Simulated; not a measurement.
Reactions of C$_{2}$H$_{5}$BS (`BC(=C)S`).

Program: an electronic-structure code. Geometries: PBE0-D4/def2-TZVP. ΔE: electronic, gas phase. CCSD(T)/CBS is the MP2 limit (def2-TZVPP, def2-QZVPP) plus CCSD(T) − MP2 in def2-TZVPP, frozen cores. This one scheme is used for every species. Each species was taken in one conformer, which may not be the lowest. Close contacts that the SMILES don't draw, and that count in the energies: S···B 2.10 Å in `BC([SiH3])=S`; S···B 2.14 Å in `BC(=N)CS`.

Q: Order these by ΔE at CCSD(T)/CBS, lowest first. (Estimate.)
A. `BC(=C)S` + `NC([SiH3])=S` → `BC([SiH3])=S` + `C=C(N)S`
B. `BC(=C)S` + `N=CCS` → `BC(=N)CS` + `C=CS`
C. `BC(=C)S` + `F[SiH2]N[SiH3]` → `BN([SiH3])[SiH2]F` + `C=CS`
D. `BC(=C)S` + `[AlH2][SH]` → `B[S][AlH2]` + `C=CS`
E. `BC(=C)S` + `C1N[SiH2]1` → `BC(=C)N1C[SiH2]1` + H₂S

A: C (-0.92 eV), D (-0.53 eV), E (-0.06 eV), B (+0.19 eV), A (+0.54 eV).

Largest T1 diagnostic: 0.020, for `BC([SiH3])=S`.

Wall-clock times of runs on species here: PBE0-D4/def2-TZVP vibrational analysis (11 runs), 2.9 s to 2.5 min each. They ran on 2 to 4 threads of various AMD EPYC, Arm Neoverse and Intel Xeon processors (where recorded), plus one NVIDIA H100 GPU for one of the runs. Some shared hosts and GPUs; development build.
